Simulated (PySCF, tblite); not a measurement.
Structures optimised with GFN2-xTB, isolated species. One conformer each, none proved a minimum here. Atom numbers follow the mapped SMILES.

Question: Order the C–O distances, shortest first.
A. C7–O8 in `[CH2:1]=[CH:2][C:3]1=[C:4]([CH3:5])[P:6]1[CH2:7][OH:8]` with C1–C2–C3–C4 -178°, C4–P6–C7–O8 -103°, P6–C7–O8–H 55°
B. C5–O10 in `[CH3:1][c:2]1[cH:3][cH:4][c:5]([O:6][CH:7]([F:8])[F:9])[o:10]1` with C4–C5–O6–C7 180°, C5–O6–C7–F8 -82°
C. O1–C2 in `[O:1]=[C:2]([F:3])[C:4]1=[CH:5][CH2:6][CH2:7][CH2:8]1` with O1–C2–C4–C5 177°, C4–C5–C6–C7 -11°, C5–C6–C7–C8 18°, C6–C7–C8–C4 -18°, C2–C4–C8–C7 -169°
D. C7–O8 in `[CH2:1]=[C:2]([CH3:3])[CH2:4][C:5]([F:6])=[C:7]=[O:8]` with C1–C2–C4–C5 -103°, C2–C4–C5–F6 -79°

Answer: D (1.166 Å), C (1.186 Å), B (1.344 Å), A (1.406 Å).

- 1.166 Å: drawn double, ends: central carbon of a ketene; oxygen bonded to C
- 1.186 Å: drawn double, carbonyl oxygen to acyl halide carbon
- 1.344 Å: aromatic, aromatic carbon bearing oxygen to furan-type oxygen, in a 5-membered ring
- 1.406 Å: drawn single, carbinol carbon (C–OH) to alcohol oxygen

Question: Rank these C–C bonds from shortest to longest.
A. C3–C4 in `[CH2:1]=[CH:2][C:3]1=[C:4]([CH3:5])[P:6]1[CH2:7][OH:8]` with C1–C2–C3–C4 -178°, C4–P6–C7–O8 -103°, P6–C7–O8–H 55°
B. C1–C2 in `[CH3:1][CH2:2][C:3]1=[C:4]([CH:5]([F:6])[F:7])[CH2:8]1` with C1–C2–C3–C4 -1°, C3–C4–C5–F6 -103°
C. C3–C4 in `[CH3:1][c:2]1[cH:3][cH:4][c:5]([O:6][CH:7]([F:8])[F:9])[o:10]1` with C4–C5–O6–C7 180°, C5–O6–C7–F8 -82°
D. C5–C6 in `[CH3:1][c:2]1[p:3][p:4][c:5]([CH3:6])[p-:7]1` (charge -1)
E. C5–C6 in `[O:1]=[C:2]([F:3])[C:4]1=[CH:5][CH2:6][CH2:7][CH2:8]1` with O1–C2–C4–C5 177°, C4–C5–C6–C7 -11°, C5–C6–C7–C8 18°, C6–C7–C8–C4 -18°, C2–C4–C8–C7 -169°
F. C1–C2 in `[H]/[N:4]=[C:3](\[C:2]#[CH:1])[CH:5]([CH3:6])[CH3:7]` with C2–C3–C5–C6 -60°

Answer: F (1.202 Å), A (1.318 Å), C (1.423 Å), E (1.489 Å), D (1.509 Å), B (1.526 Å).

- 1.202 Å: drawn triple, terminal alkyne carbon to alkyne carbon
- 1.318 Å: drawn double, both ends fully substituted alkene carbon, in a 3-membered ring
- 1.423 Å: aromatic, both ends aromatic CH carbon, in a 5-membered ring
- 1.489 Å: drawn single, alkene CH carbon to allylic carbon, in a 5-membered ring
- 1.509 Å: drawn single, substituted aromatic carbon to benzylic-type carbon
- 1.526 Å: drawn single, methyl carbon to allylic carbon

All values are computed, not measured.
